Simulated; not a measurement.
`CS[SiH2]N` + `BO` → `BO[SiH2]SC` + NH₃  (ligand exchange at the Si–N bond)

Calculated with an electronic-structure code (gas phase, PBE0-D4/def2-TZVP geometries, no zero-point term in ΔE). CCSD(T)/CBS is the MP2 limit (def2-TZVPP, def2-QZVPP) plus CCSD(T) − MP2 in def2-TZVPP, frozen cores. This one scheme is used for every species. Each species was taken in one conformer, which may not be the lowest.

```
     species  MP2/CBS(def2) energy (Eh)
 `CS[SiH2]N`                 -783.79560
        `BO`                 -101.77518
`BO[SiH2]SC`                 -829.09585
         NH₃                  -56.48866
```

(1) Work out ΔE.

Largest T1 diagnostic among the species: 0.014.

Answers

(1) ΔE = (-829.09585) + (-56.48866) − (-783.79560) − (-101.77518) = -0.01373 Eh = -36.0 kJ/mol. CCSD(T)/CBS gives -36.8 kJ/mol.

In def2-TZVPP, CCSD(T) changes the Hartree–Fock value by +4.2 kJ/mol (the triples alone add +0.3 kJ/mol) and MP2 changes it by +4.9 kJ/mol.

Wall times of runs on species here: MP2/def2-QZVPP single point (2 runs), 10 to 47 s each. They ran on 4 threads of Arm Neoverse N1 or Intel Xeon 6975P-C. Shared hosts; development build.
